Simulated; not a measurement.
Values are calculated unless marked as measured or tabulated.
Species: Rn69+. Configuration: [Ne] 3s2 3p5. Level of theory: Dirac Kohn-Sham, exchange-only PBE, spin-unpolarised, spherical densities, finite nucleus; open shells fill j = l - 1/2 first; Fermi nuclear charge, rms radius 5.6915 fm (a radial shooting solver on a logarithmic mesh with Libxc functionals).

Normalised radial functions P(r) = r R(r) (large component), r in bohr:

r           1s1/2    3p1/2
0.0005831  1.6432   0.0452
0.0007237  1.9235   0.0553
0.0008982  2.2443   0.0680
0.001115   2.6085   0.0838
0.001384   3.0178   0.1038
0.001703   3.4539   0.1283
0.002114   3.9467   0.1607
0.002624   4.4714   0.2024
0.003256   5.0126   0.2563
0.004042   5.5464   0.3259
0.005016   6.0386   0.4153
0.006225   6.4439   0.5292
0.007726   6.7077   0.6718
0.009589   6.7705   0.8458
0.01181    6.5903   1.0421
0.01465    6.1191   1.2674
0.01819    5.3609   1.4938
0.02257    4.3704   1.6824
0.02801    3.2591   1.7725
0.03477    2.1763   1.6833
0.04315    1.2676   1.3297
0.05355    0.6232   0.6558
0.06646    0.2484  -0.3128
0.08183    0.0802  -1.3805
0.1016     0.0181  -2.3540
0.126      0.0028  -2.8681
0.1564     0.0003  -2.7298
0.1942     0.0000  -2.0406
0.241      0.0000  -1.1689
0.2991     0.0000  -0.4907
0.3712     0.0000  -0.1415
0.4606     0.0000  -0.0258

1s1/2: eigenvalue -104213 eV, 0 radial nodes, <r> = 0.0150 bohr, 90 % of the charge inside 0.0277 bohr. 3p1/2: eigenvalue -9091.2 eV, 1 radial node at r = 0.0623 bohr, <r> = 0.142 bohr, 90 % of the charge inside 0.214 bohr.

The run behind this needed 0.04 s of wall time on one thread (processor not recorded).
